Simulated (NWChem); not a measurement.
System: BH₂OCl₂F; SMILES of its parts FB(Cl)Cl.O

```xyz
7

B      0.2230     0.0397     0.1830
F      1.1126     0.0326     1.2024
Cl    -0.6757     1.5758    -0.0458
Cl    -0.7559    -1.4971     0.0304
O      1.2441    -0.0979    -1.1475
H      1.1021    -1.0004    -1.4812
H      2.1541    -0.0462    -0.8132
```
Atoms are numbered in this order, from 1.

Results from NWChem. Pople sets run with spherical d functions. STO-3G and 3-21G are far too small for this property and stand as cheap habits. Coordinates come from a PBE0/def2-SVP optimisation. Vertical excitations in the gas phase; the lowest state need not have the same character in each row.

```csv
level,basis functions,"lowest excitation, singlet (eV)",oscillator strength of that lowest state,"lowest state with f > 0.02, singlet (eV)",oscillator strength of that bright state,orbital gap (eV)
"Hartree-Fock/3-21G, CIS",57,11.10,0.063,11.10,0.063,16.40
"Hartree-Fock/6-31G*, CIS",82,10.70,0.040,10.70,0.040,15.72
"Hartree-Fock/6-31+G*, CIS",102,8.73,0.038,8.73,0.038,12.69
"Hartree-Fock/def2-SVP, CIS",88,(withheld),(withheld),(withheld),(withheld),(withheld)
"Hartree-Fock/def2-SVPD, CIS",136,8.93,0.046,8.93,0.046,13.08
```

### Question
What belongs in the gaps?

### Answer

- Hartree-Fock/def2-SVP, CIS, lowest excitation, singlet (eV): 10.32
- Hartree-Fock/def2-SVP, CIS, oscillator strength of that lowest state: 0.015
- Hartree-Fock/def2-SVP, CIS, lowest state with f > 0.02, singlet (eV): 10.59
- Hartree-Fock/def2-SVP, CIS, oscillator strength of that bright state: 0.054
- Hartree-Fock/def2-SVP, CIS, orbital gap (eV): 14.91
